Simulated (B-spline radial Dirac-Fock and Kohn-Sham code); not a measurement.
## Magnetic form factor of the 5f shell of Pu⁺

System: Pu⁺, 1s2 2s2 2p6 3s2 3p6 3d10 4s2 4p6 4d10 4f14 5s2 5p6 5d10 5f6 6s2 6p6 7p1 (an excited configuration).

These are calculated numbers from a radial finite-basis atomic code; the model is Dirac-Fock densities. ⟨j_K⟩ is the integral of the 5f radial density with the spherical Bessel function j_K(4πsr), s = sin θ/λ.

| s (Å⁻¹) | ⟨j0⟩ | ⟨j2⟩ | ⟨j4⟩ | ⟨j6⟩ |
| --- | --- | --- | --- | --- |
| 0 | 1.0000 | 0.0000 | 0.0000 | 0.0000 |
| 0.05 | 0.9584 | 0.0164 | 0.0002 | 0.0000 |
| 0.1 | 0.8467 | 0.0584 | 0.0021 | 0.0001 |
| 0.15 | 0.6954 | 0.1096 | 0.0083 | 0.0006 |
| 0.2 | 0.5356 | 0.1553 | 0.0196 | 0.0021 |
| 0.25 | 0.3886 | 0.1872 | 0.0347 | 0.0054 |
| 0.3 | 0.2649 | 0.2035 | 0.0512 | 0.0103 |
| 0.35 | 0.1676 | 0.2057 | 0.0669 | 0.0166 |
| 0.4 | 0.0953 | 0.1970 | 0.0804 | 0.0238 |
| 0.45 | 0.0445 | 0.1808 | 0.0907 | 0.0312 |
| 0.5 | 0.0112 | 0.1601 | 0.0977 | 0.0384 |
| 0.6 | -0.0186 | 0.1144 | 0.1019 | 0.0507 |
| 0.7 | -0.0202 | 0.0728 | 0.0956 | 0.0589 |
| 0.8 | -0.0103 | 0.0404 | 0.0830 | 0.0625 |
| 0.9 | 0.0017 | 0.0183 | 0.0675 | 0.0620 |
| 1 | 0.0115 | 0.0049 | 0.0517 | 0.0583 |
| 1.1 | 0.0179 | -0.0018 | 0.0374 | 0.0525 |
| 1.2 | 0.0209 | -0.0039 | 0.0254 | 0.0455 |
| 1.4 | 0.0196 | -0.0012 | 0.0090 | 0.0308 |
| 1.6 | 0.0139 | 0.0039 | 0.0011 | 0.0183 |

Radial moments of the shell: ⟨r²⟩ = 2.326, ⟨r⁴⟩ = 12.40, ⟨r⁶⟩ = 137.4 in powers of bohr.
